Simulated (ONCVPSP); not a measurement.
## Sm (Z = 62) ONCV: all-electron and pseudo phase curves

* Element: samarium
* Generator: ONCVPSP 4.0.1
* Type: optimised norm-conserving Vanderbilt (ONCV)
* Functional: PBE
* Relativity: scalar-relativistic
* Frozen core: [Kr] 4d10
* Valence charge: 16
* Reference configuration: 4f6 5s2 5p6 6s1.75 6p0.25
* Partial waves: 5s+6s: rc 2.45 bohr, ncon 5, nbas 8, qcut 4.9 1/bohr, 3 projectors, debl 0.8 Ha; 5p+6p: rc 2.95 bohr, ncon 4, nbas 8, qcut 3.9 1/bohr, 2 projectors; d scattering state at 0.42 Ha: rc 2.95 bohr, ncon 4, nbas 7, qcut 3.2 1/bohr, 3 projectors, debl 1.3 Ha; 4f: rc 1.30 bohr, ncon 3, nbas 8, qcut 15.4 1/bohr, 1 projector
* Local potential: polynomial inside 1.25 bohr (lpopt 5, dvloc0 -1 Ha)
* Core correction: Teter function, fcfact 2.5, rcfact 1.7

In the d channel the program set the typed energies aside and used -0.071, 1.229, 2.529 Ha.

The phase is arctan(r·R′/R) of the radial function R(r), unwrapped; energies in Ha, scanned from -3 to 5 Ha. A pole is an energy at which the radial function vanishes at the test radius. The pseudo phase is shifted by a multiple of π to meet the all-electron one at the reference energy, and phase errors are pseudo minus all-electron; the curves can meet again beyond the range given. Levels narrower than the energy grid can be missing from the lists of poles.

**Question.** For each channel, where are the poles, and over which energies does the pseudopotential scatter like the atom?

**Answer.**

| channel | radius (bohr) | reference energy (Ha) | poles, all-electron | poles, pseudo | unbroken range about the reference energy with phases within 0.05 rad | phase error 1 Ha above the reference energy (rad) |
| --- | --- | --- | --- | --- | --- | --- |
| s | 2.49 | -0.14 | -1.47, 2.64 | -1.47, 2.64 | the whole range | +0.000 |
| p | 3.00 | -0.05 | -0.78, 1.87 | -0.78, 1.84, 3.48 | below 2.6 | -0.001 |
| d | 3.00 | -0.07 | 0.33, 2.98 | 0.33, 2.97, 4.16 | below 3.8 | -0.000 |
| f | 1.32 | -0.10 | 0.71 | 0.75 | below 1.9 | +0.014 |

Note: no bound ghost flagged; GHOST(+) flagged for s at 63.5 eV, p at 94.8 eV, d at 110.8 eV.

Phases in the p channel:

```csv
E (Ha),all-electron,pseudo
-2.98,1.400,1.400
-2.54,1.379,1.379
-2.10,1.349,1.349
-1.66,1.295,1.295
-1.22,1.126,1.126
-0.78,-1.577,-1.577
-0.34,-1.911,-1.911
0.10,-2.439,-2.439
0.54,-4.030,-4.031
0.98,-4.492,-4.493
1.42,-4.632,-4.635
1.86,-4.711,-4.716
2.30,-4.778,-4.795
2.74,-4.866,-4.976
3.18,-5.085,-7.588
3.62,-6.658,-7.920
4.06,-7.569,-8.338
4.50,-7.717,-10.580
4.94,-7.779,-10.840
```

Time and hardware: the ONCVPSP run behind this needed 11 s of wall time on one thread (processor not recorded).
